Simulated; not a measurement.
Q: These are the eigenvalues of the occupied orbitals of an atom or ion with whole-number occupations (hartree). Calculated with a radial shooting solver on a logarithmic mesh with Libxc functionals: Dirac Kohn-Sham, PBEsol, spin-unpolarised, spherical densities, finite nucleus; Fermi nuclear charge, rms radius of each element as measured or else 0.836 A^(1/3) + 0.57 fm.

1s1/2: -6218.835
2s1/2: -1236.649
2p1/2: -1202.207
2p3/2: -894.0245
3s1/2: -327.4950
3p1/2: -310.9147
3p3/2: -237.1951
3d3/2: -211.1519
3d5/2: -197.8400
4s1/2: -91.55068
4p1/2: -83.58180
4p3/2: -62.97201
4d3/2: -50.49226
4d5/2: -47.00681
4f5/2: -30.57783
4f7/2: -29.57299
5s1/2: -23.19653
5p1/2: -19.73868
5p3/2: -14.06146
5d3/2: -9.01356
5d5/2: -8.19130
6s1/2: -4.57276
6p1/2: -3.43003
5f5/2: -2.40993
6p3/2: -2.40585
5f7/2: -2.25956
6d3/2: -1.15972

Which element is it, and in what charge state? The configuration may be excited. Open shells, if any, fill j = l - 1/2 first.

A: Z = 107, bohrium, charge +3: Bh3+ in [Rn] 5f14 6d4. The list shows which subshells hold electrons but not how many an open one holds; the 1s level, -6218.8 hartree, gives Z - s = 111.5 by -(Z - s)^2/2, which with screening and relativity narrows Z to a few neighbours, and the depths of the outer levels then fix element, charge and occupations together.

Timing: the calculation behind this took 0.27 s on one thread (processor not recorded).
